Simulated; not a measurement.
Reaction (atomization): `C=N[SiH](C)[SiH3]` → 2 C• + 9 H• + N• + 2 Si•

Gas-phase electronic energies from the program, PBE0-D4/def2-TZVP geometries. CBS: MP2 limit from def2 TZ/QZ plus the TZ coupled-cluster correction, frozen cores. This one scheme is used for every species, atoms too. DFT in def2-TZVPP. No spin–orbit coupling; open shells (•) take unrestricted orbitals. Spin–orbit coupling would lower the free atoms: a little for C, Si. One conformer a species, not always the lowest.

```
             level  ΔE (kJ/mol)
           ωB97M-V       4919.1
   CCSD/def2-TZVPP       4716.1
SCS-MP2/def2-QZVPP       4910.2
      HF/CBS(def2)       3623.4
```

(1) What does CCSD(T)/CBS give? (An estimate is asked.)

Largest T1 diagnostic among the species: 0.013.

Results:

(1) The calculation gave: +4906.0 kJ/mol. The listed levels differ from it by 13.1, -189.9, 4.2, -1282.6 kJ/mol.

The D4 term adds +50.5 kJ/mol with B3LYP and +27.0 kJ/mol with PBE0; it sums over pairs of atoms, weighted by their polarisabilities, and B3LYP, whose exchange is more repulsive, gets the larger term. From PBE to PBE0 (25 % exact exchange), in def2-TZVPP and without D4, ΔE moves by −56.7 kJ/mol: exact exchange takes away binding that semilocal exchange gives to molecules. In def2-TZVPP, CCSD(T) changes the Hartree–Fock value by +1164.9 kJ/mol (the triples alone add +63.0 kJ/mol) and MP2 changes it by +1180.9 kJ/mol; breaking electron pairs costs correlation energy, which Hartree–Fock lacks.

B3LYP here is the variant with VWN-RPA as its local correlation; programs differ in this.

For atomizations the MP2-based limit and the directly extrapolated one differ by several kJ/mol either way, and by 10 to 25 for some Ge, Se and Sn compounds, so smaller differences from it don't rank the levels.

Wall-clock times of runs on species here (14 atoms): PBE0-D4/def2-TZVPP single point, 7 s; wB97M-V/def2-TZVPP single point, 26 s; MP2/def2-QZVPP single point, 60 s; PBE0-D4/def2-TZVP relaxation, 65 s; CCSD(T)/def2-TZVPP single point, 22 min. They ran on 4 threads of Arm Neoverse N1. The hosts were shared, and the program was a development build.
